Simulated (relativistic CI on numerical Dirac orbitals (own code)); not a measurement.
Level scheme of Mc¹⁰⁹⁺

Calculated at this level of theory: Dirac-Coulomb-Breit CI, KLI orbitals optimised for each configuration, model QED, unscaled Slater integrals (own radial code, finite nucleus).

CI space (outside the closed core 1s2): 2s2.2p2, 2s.2p3, 2p4, 2s2.2p.3s, 2s2.2p.3p, 2s2.2p.3d, 2p3.3s, 2s.2p2.3s, 2p3.3p, 2s2.2p.4s, 2p3.3d, 2s.2p2.3p, 2s2.2p.4p, 2s2.3s2, 2s2.2p.4d, 2s2.2p.4f. Levels of other configurations are missing.

The lowest level is 2s2.2p2 3P_0, with 67 % of that term; Hund's rules for 2s2.2p2 give 3P with J = 0, in agreement.

```
No.      Configuration  Term  J   E (eV)    %  Next component (%)    jj configuration (%)
  1            2s2.2p2    3P  0      0.0   67               33 1S           2p1/2^2 (100)
  2            2s2.2p2    3P  1  13084.8  100                           2p1/2 2p3/2 (100)
  3            2s2.2p2    1D  2  13091.6   66               34 3P       2p1/2 2p3/2 (100)
  4        2s.2p3(2P°)   3P°  2  13609.9   50              23 5S°          2s 2p3/2 (100)
  5        2s.2p3(2P°)   1P°  1  13786.2   33              28 3D°          2s 2p3/2 (100)
  6            2s2.2p2    3P  2  26337.9   66               33 1D            2p3/2^2 (99)
  7            2s2.2p2    1S  0  26464.7   66               33 3P            2p3/2^2 (99)
  8        2s.2p3(4S°)   5S°  2  26690.8   52              44 3D°  2s 2p1/2 2p3/2^2 (100)
  9        2s.2p3(2D°)   3D°  3  26722.1  100                      2s 2p1/2 2p3/2^2 (100)
 10        2s.2p3(2P°)   3P°  0  26897.9  100                      2s 2p1/2 2p3/2^2 (100)
 11        2s.2p3(2D°)   1D°  2  26928.3   74              22 3D°  2s 2p1/2 2p3/2^2 (100)
 12        2s.2p3(4S°)   3S°  1  26933.2   40              32 3D°  2s 2p1/2 2p3/2^2 (100)
 13        2s.2p3(2P°)   3P°  1  26935.2   47              24 1P°  2s 2p1/2 2p3/2^2 (100)
 14                2p4    3P  2  27490.6   66               33 1D            2p3/2^2 (99)
 15                2p4    1S  0  27618.9   66               33 3P            2p3/2^2 (99)
 16          2s2.2p.3s   3P°  0  33128.3  100                              2p1/2 3s (100)
 17          2s2.2p.3s   3P°  1  33128.9   67              33 1P°          2p1/2 3s (100)
 18          2s2.2p.3p    3D  1  33257.4   74               22 1P       2p1/2 3p1/2 (100)
 19          2s2.2p.3p    3P  0  33396.0   65               32 1S        2p1/2 3p1/2 (97)
 20  2s.2p2(3P)<4P>.3s    5P  1  33629.0   38               33 3S     2s 2p1/2^2 3s (100)
 21  2s.2p2(3P)<4P>.3s    3P  0  33736.2   65               32 1S      2s 2p1/2^2 3s (97)
 22  2s.2p2(1S)<2S>.3p   3P°  1  33784.4   33              19 5D°  2s 2p1/2^2 3p1/2 (100)
 23  2s.2p2(1S)<2S>.3p   3P°  0  33796.6   55              38 5D°  2s 2p1/2^2 3p1/2 (100)
 24          2s2.2p.3p    3D  2  37179.0   50               33 1D       2p1/2 3p3/2 (100)
 25          2s2.2p.3p    3P  1  37183.2   50               30 3S       2p1/2 3p3/2 (100)
 26          2s2.2p.3d   3F°  2  37284.2   75              20 1D°       2p1/2 3d3/2 (100)
 27          2s2.2p.3d   3D°  1  37309.2   50              33 1P°       2p1/2 3d3/2 (100)
 28  2s.2p2(1S)<2S>.3p   3P°  2  37682.6   38              17 5P°  2s 2p1/2^2 3p3/2 (100)
 29  2s.2p2(3P)<4P>.3p   3D°  1  37701.7   28              27 3P°  2s 2p1/2^2 3p3/2 (100)
 30          2s2.2p.3d   3F°  3  38051.9   45              33 1F°       2p1/2 3d5/2 (100)
 31          2s2.2p.3d   3P°  2  38051.9   48              35 3D°       2p1/2 3d5/2 (100)
 32        2s.2p3(2P°)   3P°  2  40091.0   50              22 5S°        2s 2p3/2^3 (100)
 33        2s.2p3(2P°)   1P°  1  40267.0   34              27 3D°        2s 2p3/2^3 (100)
 34                2p4    3P  1  40691.7  100                         2p1/2 2p3/2^3 (100)
 35                2p4    1D  2  40698.7   67               33 3P     2p1/2 2p3/2^3 (100)
 36          2s2.2p.4s   3P°  1  44140.7   67              33 1P°          2p1/2 4s (100)
 37          2s2.2p.4s   3P°  0  44141.7  100                              2p1/2 4s (100)
 38          2s2.2p.4p    3D  1  44192.1   74               22 1P       2p1/2 4p1/2 (100)
 39          2s2.2p.4p    3P  0  44242.6   67               33 1S       2p1/2 4p1/2 (100)
 40          2s2.2p.4p    3D  2  45794.0   50               33 1D       2p1/2 4p3/2 (100)
 41          2s2.2p.4p    3P  1  45796.2   50               30 3S       2p1/2 4p3/2 (100)
 42          2s2.2p.4d   3F°  2  45835.1   75              20 1D°       2p1/2 4d3/2 (100)
 43          2s2.2p.4d   3D°  1  45846.1   50              33 1P°       2p1/2 4d3/2 (100)
 44          2s2.2p.4d   3P°  2  46164.0   48              36 3D°       2p1/2 4d5/2 (100)
 45          2s2.2p.4d   3F°  3  46164.3   44              33 1F°       2p1/2 4d5/2 (100)
```

Energies count from the lowest computed level; ° marks odd parity. Percentages are summed over parent terms; the parents shown are those of the largest component, closed shells are left out there, and <> holds an intermediate term. Filled j subshells are mostly left out of the jj labels.

The mean weight of the leading LS term, summed over parents, in these 45 levels is 61 %, and that of the leading jj configuration (from the same eigenvectors) 100 %, so jj coupling describes them better and the LS labels are nominal.

At this charge energies of transitions that change n are usually good to better than 1 %, and those within a shell (Δn = 0) to a few per cent.

LS names give the leading component of a level, which can be under half, so a name can repeat, a term be missing and a line seem to break the LS rules.

Cost: the calculation behind this took 0.68 s on one thread (processor not recorded).
